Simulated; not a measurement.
Mulliken charges of `FCC[SeH]` from PBE/def2-TZVPP (PBE0-D4/def2-TZVP geometry).

```json
{"atom": "F1", "x (Å)": "-1.903", "y (Å)": "0.016", "z (Å)": "0.873", "charge (e)": "-0.206"}
{"atom": "C2", "x (Å)": "-0.885", "y (Å)": "0.322", "z (Å)": "-0.016", "charge (e)": "0.050"}
{"atom": "C3", "x (Å)": "0.420", "y (Å)": "-0.207", "z (Å)": "0.518", "charge (e)": "-0.189"}
{"atom": "Se4", "x (Å)": "1.904", "y (Å)": "0.240", "z (Å)": "-0.668", "charge (e)": "-0.087"}
{"atom": "H5", "x (Å)": "-0.851", "y (Å)": "1.407", "z (Å)": "-0.135", "charge (e)": "0.084"}
{"atom": "H6", "x (Å)": "-1.134", "y (Å)": "-0.134", "z (Å)": "-0.978", "charge (e)": "0.072"}
{"atom": "H7", "x (Å)": "0.665", "y (Å)": "0.262", "z (Å)": "1.472", "charge (e)": "0.114"}
{"atom": "H8", "x (Å)": "0.386", "y (Å)": "-1.286", "z (Å)": "0.663", "charge (e)": "0.118"}
{"atom": "H9", "x (Å)": "1.487", "y (Å)": "-0.666", "z (Å)": "-1.746", "charge (e)": "0.045"}
```

By hand: the dipole of these point charges (1 e Å = 4.8032 D).

Σ q r = (0.138, -0.012, -0.135) e Å, of length 0.193 e Å = 0.93 D.

How does the dipole of the full density compare? (An estimate is asked.)

Computed: (0.076, -0.059, -0.119) e Å, 0.74 D; the point charges give 1.26 times that, at 23° from its direction.

Point charges leave out the atoms' own dipoles, such as those of lone pairs, and Mulliken's split depends on the basis, so the two needn't agree.

Wall times of runs on this molecule (9 atoms): PBE0-D4/def2-TZVPP single point, 2.4 s; PBE0-D4/def2-TZVP relaxation, 19 s; PBE0-D4/def2-TZVP vibrational analysis, 99 s. They ran on 4 threads (processor not recorded). The program was a development build.
